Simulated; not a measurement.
The numbers below are computed, except where a source is named.
Sg I, configuration [Rn] 5f14 6d4 7s2 (the NIST ground configuration). Code: a radial shooting solver on a logarithmic mesh with Libxc functionals. Model: scalar-relativistic Kohn-Sham, LB94 model potential, spin-polarised, spherical densities, finite nucleus; open shells are filled with parallel spins first (spin-orbit coupling, left out, can overturn this in heavy ions); Fermi nuclear charge, rms radius 5.97 fm (estimated from 0.836 A^(1/3) + 0.57 fm).

X-ray form factor f0, the Fourier transform of the density (f0(0) = 106):

sin(theta)/lambda (1/angstrom),f0 (electrons)
0.05,104.564
0.1,100.858
0.15,96.055
0.2,90.991
0.25,86.018
0.3,81.243
0.4,72.465
0.5,64.890
0.6,58.532
0.8,48.794
1,41.817
1.25,35.415
1.5,30.417
2,22.556

The calculation behind this took 2.1 s (wall time) on one thread (processor not recorded).
